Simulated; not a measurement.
Gas-phase electronic energies from the program, PBE0-D4/def2-TZVP geometries. CBS: MP2 limit from def2 TZ/QZ plus the TZ coupled-cluster correction, frozen cores. This one scheme is used for every species. DFT in def2-TZVPP. Each species was taken in one conformer, which may not be the lowest.

Consider the silylene loss: `C=C[SiH]([SiH3])Cl` → `C=C[SiH2]Cl` + `[SiH2]`.

```
           level  ΔE (kcal/mol)
         r2SCAN0           61.4
       CAM-B3LYP           54.6
CCSD(T)/def2-SVP           52.2
  CCSD/CBS(def2)           54.9
```

(1) What does CCSD(T)/CBS give? (Estimate.)

(2) What do rigid-rotor, harmonic-oscillator terms from PBE0-D4/def2-TZVP frequencies (298.15 K, 1 bar) make of the CCSD(T)/CBS value? (An estimate is asked.)

Largest T1 diagnostic among the species: 0.014.

Results:

(1) The program gave: +56.4 kcal/mol. The listed levels differ from it by 5.0, -1.8, -4.2, -1.5 kcal/mol.

(2) The program gave: ΔZPE = -3.2 kcal/mol, ΔH = +53.8 kcal/mol, ΔS = 144 J/(mol·K), ΔG = +43.6 kcal/mol.

From BLYP to BHLYP (50 % exact exchange), in def2-TZVPP and without D4, ΔE moves by +4.1 kcal/mol. Leaving LDA and LC-ωPBE aside and taking each functional with its dispersion term where it has one, the values, not all of them listed here, spread over 8.0 kcal/mol, from BLYP-D4 to r2SCAN-D4. LDA lies +7.7 kcal/mol from PBE without D4. At CCSD(T), def2-SVP lies −4.2 kcal/mol from the extrapolated value and def2-TZVPP −1.7 kcal/mol.

CCSD(T)/CBS has its own doubt, a few kJ/mol and more with outer-core shells, so smaller differences from it don't rank the levels.

Wall times of runs on species here (3 to 12 atoms): BLYP-D4/def2-TZVPP single point (3 runs), 0.25 to 2.9 s each on 2 to 4 threads; LC-wPBE/def2-TZVPP single point, 2.9 s on 4 threads; PBE0-D4/def2-TZVP relaxation (3 runs), 1.3 to 43 s each on 2 to 4 threads; PBE0-D4/def2-TZVP vibrational analysis (3 runs), 0.9 s to 2.8 min each on 2 to 4 threads. The processor was Intel Xeon Platinum 8581C (where recorded). Some hosts were shared with other jobs. The program was a development build.
